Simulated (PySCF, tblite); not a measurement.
Isomers of C4H11F3OSi2. Computed with GFN2-xTB (tblite): harmonic, unscaled wavenumbers at the GFN2-xTB geometry, gas phase. The method is semi-empirical: single wavenumbers can be off by several per cent or more. Modes of hydrogen on silicon can be 10 to 20 % off. One conformer each.

Electronic energies: PBE0/pcSseg-1 single points on the GFN2-xTB geometries (PySCF, gas phase).

```json
{"SMILES": "OCC[C@H]([SiH3])[SiH2]C(F)(F)F", "electronic energy, lowest = 0 (kJ/mol)": "348.5"}
{"SMILES": "FC(F)(F)CCO[SiH2]C[SiH3]", "electronic energy, lowest = 0 (kJ/mol)": "203.1"}
{"SMILES": "CO[Si@@H]([C@H](C)[SiH3])C(F)(F)F", "electronic energy, lowest = 0 (kJ/mol)": "248.4"}
{"SMILES": "C[Si](C)(C)O[SiH2]C(F)(F)F", "electronic energy, lowest = 0 (kJ/mol)": "0.0"}
{"SMILES": "CC[C@H](O[SiH2][SiH3])C(F)(F)F", "electronic energy, lowest = 0 (kJ/mol)": "247.2"}
```

**Question.** How do GFN2-xTB zero-point energies change the relative energies?

**Answer.** 
| SMILES | ZPE (kJ/mol) | of it from modes above 1550 cm⁻¹ | electronic (kJ/mol) | with ZPE, lowest = 0 (kJ/mol) | lowest mode (cm⁻¹) | rings |
| --- | --- | --- | --- | --- | --- | --- |
| C[Si](C)(C)O[SiH2]C(F)(F)F | 379.8 | 191.9 | 0.0 | 0.0 | 11 | 0 |
| FC(F)(F)CCO[SiH2]C[SiH3] | 368.0 | 173.6 | 203.1 | 191.3 | 21 | 0 |
| CC[C@H](O[SiH2][SiH3])C(F)(F)F | 370.1 | 173.7 | 247.2 | 237.5 | 14i | 0 |
| CO[Si@@H]([C@H](C)[SiH3])C(F)(F)F | 373.0 | 179.3 | 248.4 | 241.6 | 20 | 0 |
| OCC[C@H]([SiH3])[SiH2]C(F)(F)F | 372.1 | 177.1 | 348.5 | 340.9 | 16 | 0 |

The zero-point energies span 11.8 kJ/mol, from `FC(F)(F)CCO[SiH2]C[SiH3]` to `C[Si](C)(C)O[SiH2]C(F)(F)F`. Slightly imaginary modes are left out of the zero-point energy: `CC[C@H](O[SiH2][SiH3])C(F)(F)F` 14.4i cm⁻¹. The order is unchanged.

**Question.** And how do the electronic energies of GFN2-xTB itself compare?

**Answer.** `C[Si](C)(C)O[SiH2]C(F)(F)F` 0.0; `FC(F)(F)CCO[SiH2]C[SiH3]` 111.0; `CC[C@H](O[SiH2][SiH3])C(F)(F)F` 97.6; `CO[Si@@H]([C@H](C)[SiH3])C(F)(F)F` 155.3; `OCC[C@H]([SiH3])[SiH2]C(F)(F)F` 266.4 kJ/mol, lowest = 0. Against the energies above, taken from the same isomer `C[Si](C)(C)O[SiH2]C(F)(F)F`, the largest difference is 149.6 kJ/mol.

Wall times with 21 atoms in the input: PBE0/pcSseg-1 NMR shielding in PySCF (5 runs), 58 s to 4.3 min each. They ran on one thread of various AMD EPYC, Arm Neoverse and Intel Xeon processors. The times give a sense of scale. The hosts were shared with other jobs, which can slow a run.
